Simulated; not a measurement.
Values are calculated unless marked as measured or tabulated.
The mean radii <r> (bohr) of the occupied orbitals of an atom or ion are listed with their occupations. Level of theory: Dirac Kohn-Sham, BLYP, spin-unpolarised, spherical densities, finite nucleus; Fermi nuclear charge, rms radius of each element as measured or else 0.836 A^(1/3) + 0.57 fm (a radial shooting solver on a logarithmic mesh with Libxc functionals).

orbital  occ.      <r>
1s1/2       2  0.01505
2s1/2       2  0.06253
2p1/2       2  0.05102
2p3/2       4  0.06044
3s1/2       2   0.1625
3p1/2       2   0.1532
3p3/2       4   0.1703
3d3/2       4   0.1474
3d5/2       6   0.1525
4s1/2       2   0.3561
4p1/2       2   0.3557
4p3/2       4   0.3907
4d3/2       4   0.3910
4d5/2       6   0.4018
4f5/2       6   0.4001
4f7/2       8   0.4056
5s1/2       2   0.7473
5p1/2       2   0.7787
5p3/2       4   0.8459
5d3/2       4   0.9333

Name the element and its charge. Open shells, if any, fill j = l - 1/2 first.

Answer. Z = 86, radon, charge +14: Rn14+ in [Xe] 4f14 5d4. The 1s radius gives Z: for a bare nucleus <r> = (2 gamma + 1)/(2Z) with gamma = sqrt(1 - (Z/c)^2), 0.01487 bohr for Z = 86, and screening makes it slightly larger (0.01505 here). The occupations add up to 72, and the charge is Z minus that.

Timing: the run behind this took 0.15 s of wall time on one thread (processor not recorded).
